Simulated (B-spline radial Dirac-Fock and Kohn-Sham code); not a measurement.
## Dipole and non-dipole photoemission parameters of Ra 4f5/2

System: the free radium atom, configuration 1s2 2s2 2p6 3s2 3p6 3d10 4s2 4p6 4d10 4f14 5s2 5p6 5d10 6s2 6p6 7s2; threshold 299.0 eV (tabulated edge). These are calculated numbers from a radial finite-basis atomic code; the model is Dirac-Hartree-Slater photoionisation with a Latter tail; cross sections with all multipoles, angular parameters from the dipole term and its interference with E2.

Input of the calculation (task.json; shells as n, l, electrons):

```json
{"items": [{
  "Z": 88,
  "q": 0,
  "cfg": [[1, 0, 2], [2, 0, 2], [2, 1, 6], [3, 0, 2], [3, 1, 6], [3, 2, 10], [4, 0, 2], [4, 1, 6], [4, 2, 10], [4, 3, 14], [5, 0, 2], [5, 1, 6], [5, 2, 10], [6, 0, 2], [6, 1, 6], [7, 0, 2]],
  "A": 226,
  "rrms": 5.7211,
  "do": "xps",
  "hv": [54.9, 88.0, 100, 107.0, 134.0, 141.0, 200, 300, 370.0, 400, 561.0, 714.0, 744.0, 800, 954.0, 1290.0, 1830.0, 1900.0, 2000, 2070.0, 2120.0, 2340.0, 2880.0, 3990.0, 5414.7, 8220.0, 10700.0, 11600.0, 12000, 12400.0],
  "edges": {"K": 103922.0, "L1": 19237.0, "L2": 18484.0, "L3": 15444.0, "M1": 4822.0, "M2": 4490.0, "M3": 3792.0, "M4": 3248.0, "M5": 3105.0, "N1": 1208.0, "N2": 1058.0, "N3": 879.0, "N4": 636.0, "N5": 603.0, "N6": 299.0, "N7": 299.0, "O1": 254.0, "O2": 200.0, "O3": 153.0, "O4": 68.0, "O5": 68.0}
}]}
```

Launch: `python xray2_run.py task.json out`

For linearly polarised light dσ/dΩ = σ/(4π) [1 + β P₂(cos θ) + (δ + γ cos²θ) sin θ cos φ], with θ from the polarisation vector and φ the angle between the beam and the projection of the electron momentum on the plane normal to the polarisation.

| hν (eV) | σ (kb) | β | γ | δ |
| --- | --- | --- | --- | --- |
| 370 | 706 | 1.191 | 0.024 | 0.002 |
| 400 | ? | ? | ? | ? |
| 561 | 1720 | 0.358 | -0.025 | 0.009 |
| 714 | 1250 | 0.534 | -0.030 | 0.018 |
| 744 | 1160 | 0.566 | -0.030 | 0.020 |
| 800 | 1010 | 0.622 | -0.028 | 0.023 |
| 954 | 696 | 0.747 | -0.015 | 0.033 |
| 1290 | 328 | 0.914 | 0.041 | 0.053 |
| 1830 | 121 | 1.032 | 0.176 | 0.080 |
| 1900 | 108 | 1.039 | 0.196 | 0.084 |
| 2000 | 92.7 | 1.049 | 0.224 | 0.088 |
| 2070 | 83.4 | 1.054 | 0.244 | 0.091 |
| 2120 | 77.4 | 1.057 | 0.258 | 0.094 |
| 2340 | 56.7 | 1.067 | 0.320 | 0.103 |
| 2880 | 28.7 | 1.072 | 0.469 | 0.126 |
| 3990 | 9.30 | 1.039 | 0.744 | 0.171 |
| 5414.7 | 3.04 | 0.976 | 1.029 | 0.226 |
| 8220 | 0.604 | 0.859 | 1.426 | 0.329 |
| 10700 | 0.208 | 0.776 | 1.668 | 0.414 |
| 11600 | 0.149 | 0.750 | 1.740 | 0.444 |
| 12000 | 0.129 | 0.739 | 1.770 | 0.457 |
| 12400 | 0.113 | 0.729 | 1.798 | 0.470 |

Q: Give the values at 400 eV.

A: σ = 1230 kb, β = 0.667, γ = 0.001, δ = 0.003.
